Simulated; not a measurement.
Reactions of CH8AlGeN, SMILES `[NH2][AlH][CH2][GeH3]`.

Program: an electronic-structure code. Geometries: PBE0-D4/def2-TZVP. ΔE: electronic, gas phase. CBS: MP2 limit from def2 TZ/QZ plus the TZ coupled-cluster correction, frozen cores. This one scheme is used for every species. For Ge, Se outer-core shells are correlated without core-valence functions, which leaves a few kJ/mol of doubt a bond. Scalar relativity is left out up to krypton. Each species was taken in one conformer, which may not be the lowest.

Q: Order these by ΔE at CCSD(T)/CBS, lowest first. (Estimate.)
A. `[NH2][AlH][CH2][GeH3]` + `C[SiH2]OP` → `[CH3][AlH][CH2][GeH3]` + `N[SiH2]OP`
B. `[NH2][AlH][CH2][GeH3]` + `[SiH3]C#C[SiH2]Cl` → `[SiH3]C#[C][GeH3]` + `[NH2][AlH][CH2][SiH2]Cl`
C. `[NH2][AlH][CH2][GeH3]` + `C=C=C[SiH3]` → `[NH2][AlH][SiH3]` + `C=C=C[CH2][GeH3]`
D. `[NH2][AlH][CH2][GeH3]` + H₂S → `S[CH2][GeH3]` + `[NH2][AlH2]`
E. `[NH2][AlH][CH2][GeH3]` + SiH₄ → `[NH2][AlH][SiH3]` + `[CH3][GeH3]`
F. `[NH2][AlH][CH2][GeH3]` + `[SH][AlH][SH]` → `[AlH2][CH2][GeH3]` + `[NH2][Al]([SH])[SH]`
G. `[NH2][AlH][CH2][GeH3]` + `CNC=[Se]` → `[GeH3][CH]=[Se]` + `CN[CH2][AlH][NH2]`
H. `[NH2][AlH][CH2][GeH3]` + `[CH3][Zn][CH2]C=O` → `[NH2][AlH][CH]=O` + `[CH3][Zn][CH2][CH2][GeH3]`

A: B (-0.09 eV), E (+0.05 eV), F (+0.15 eV), A (+0.38 eV), C (+0.54 eV), D (+0.72 eV), H (+1.05 eV), G (+1.49 eV).

Largest T1 diagnostic: 0.016, for `CNC=[Se]`.

Wall-clock times of runs on species here: PBE0-D4/def2-TZVP vibrational analysis (16 runs), 2.9 s to 5.9 min each. They ran on 2 to 4 threads of various AMD EPYC and Arm Neoverse processors (where recorded), plus one NVIDIA H100 GPU for one of the runs. Some shared hosts and GPUs; development build.
